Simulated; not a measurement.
Reactions of `CS[SiH]`.

Isolated molecules relaxed with PBE0-D4/def2-TZVP; ΔE leaves out vibrations. CCSD(T)/CBS is the MP2 limit (def2-TZVPP, def2-QZVPP) plus CCSD(T) − MP2 in def2-TZVPP, frozen cores. This one scheme is used for every species. Elements past krypton have def2 core potentials. For Br, Cd, Ge, Mg outer-core shells are correlated without core-valence functions, which leaves a few kJ/mol of doubt a bond. Scalar relativity is left out up to krypton. One conformer a species, not always the lowest.

```
                                                   reaction  CCSD(T)/CBS(def2) (kJ/mol)
     `CS[SiH]` + `OB(Cl)O[SiH3]` → `CS[Si]O[SiH3]` + `OBCl`                          -7
           `CS[SiH]` + `S[SiH2]Cl` → `CS[Si]Cl` + `[SiH3]S`                           ?
`CS[SiH]` + `[OH][GeH2][S]S` → `CS[Si]S` + `[OH][GeH2][SH]`                        -138
              `CS[SiH]` + `N=C(O)O` → `COC(=N)O` + `[SiH]S`                          35
                 `CS[SiH]` + `NC1BN1` → `CS[Si]N` + `B1CN1`                           ?
`CS[SiH]` + `F[SiH2]O[SiH3]` → `F[SiH]` + `CS[SiH2]O[SiH3]`                          60
    `CS[SiH]` + `[OH][Cd][Br]` → `[SiH]Br` + `C[S][Cd][OH]`                          64
                        `CS[SiH]` + HCl → `[SiH]Cl` + CH₃SH                           ?
           `CS[SiH]` + dimethylamine → `CN(C)[SiH]` + CH₃SH                          -2
          `CS[SiH]` + `[CH3][MgH]` → `C[SiH]` + `C[S][MgH]`                           9
```

Question: Fill in the missing values. (Best estimate.)

Answer: Computed: `CS[SiH]` + `S[SiH2]Cl` → `CS[Si]Cl` + `[SiH3]S`: -20.1 kJ/mol; `CS[SiH]` + `NC1BN1` → `CS[Si]N` + `B1CN1`: -148.9 kJ/mol; `CS[SiH]` + HCl → `[SiH]Cl` + CH₃SH: +3.8 kJ/mol.

Largest T1 diagnostic: 0.016, for `[SiH]S`.

Wall-clock times of runs on species here (2 to 13 atoms): PBE0-D4/def2-TZVPP single point (30 runs), 0.2 to 4.9 s each; MP2/def2-QZVPP single point (16 runs), 5.5 to 36 s each; PBE0-D4/def2-TZVP relaxation (30 runs), 0.65 s to 3.6 min each; PBE0-D4/def2-TZVP vibrational analysis (27 runs), 1.5 s to 2.1 min each. They ran on 2 to 4 threads of various AMD EPYC, Arm Neoverse and Intel Xeon processors (where recorded). Some hosts were shared, and the program was a development build.
